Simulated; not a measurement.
Neutral bohrium, configuration [Rn] 5f14 6d5 7s2. Method: Dirac Kohn-Sham, LDA (Slater exchange, Perdew-Wang correlation), spin-unpolarised, spherical densities, point nucleus; open shells are shared between the two j in proportion to 2j + 1; computed with a radial shooting solver on a logarithmic mesh with Libxc functionals.

Unscreened Slater integrals over Kohn-Sham orbitals (cm^-1). Large and small components are both included. Empty in this configuration: 7p1/2.

\begin{tabular}{lr}
integral & value \\ \hline
F0(6d5/2,6d5/2) & 86958 \\
F2(6d5/2,6d5/2) & 44289 \\
F4(6d5/2,6d5/2) & 28908 \\
F0(6d5/2,6d3/2) & 90950 \\
F2(6d5/2,6d3/2) & 46364 \\
G2(6d5/2,6d3/2) & 46123 \\
G4(6d5/2,6d3/2) & 30216 \\
F0(6d5/2,7s1/2) & 75505 \\
G2(6d5/2,7s1/2) & 30524 \\
F0(6d5/2,5f7/2) & 112650 \\
F2(6d5/2,5f7/2) & 30067 \\
F4(6d5/2,5f7/2) & 14479 \\
G1(6d5/2,5f7/2) & 11320 \\
G3(6d5/2,5f7/2) & 9497.3 \\
G5(6d5/2,5f7/2) & 7454.4 \\
F0(6d5/2,7p1/2) & 61733 \\
G3(6d5/2,7p1/2) & 15214 \\
F0(6d3/2,6d3/2) & 95532 \\
F2(6d3/2,6d3/2) & 49210 \\
F0(6d3/2,7s1/2) & 77821 \\
G2(6d3/2,7s1/2) & 27978 \\
F0(6d3/2,5f7/2) & 121940 \\
F2(6d3/2,5f7/2) & 35589 \\
G3(6d3/2,5f7/2) & 12292 \\
G5(6d3/2,5f7/2) & 9566.1 \\
F0(6d3/2,7p1/2) & 62950 \\
G1(6d3/2,7p1/2) & 19463 \\
F0(7s1/2,7s1/2) & 69079 \\
F0(7s1/2,5f7/2) & 88675 \\
G3(7s1/2,5f7/2) & 3707.0 \\
F0(7s1/2,7p1/2) & 58532 \\
G1(7s1/2,7p1/2) & 36396 \\
F0(5f7/2,5f7/2) & 235290 \\
F2(5f7/2,5f7/2) & 118540 \\
F4(5f7/2,5f7/2) & 78362 \\
F6(5f7/2,5f7/2) & 57953 \\
F0(5f7/2,7p1/2) & 68257 \\
G4(5f7/2,7p1/2) & 1813.7 \\
F0(7p1/2,7p1/2) & 51903 \\
\end{tabular}

Run time: the run behind this took 0.24 s on one thread (processor not recorded).
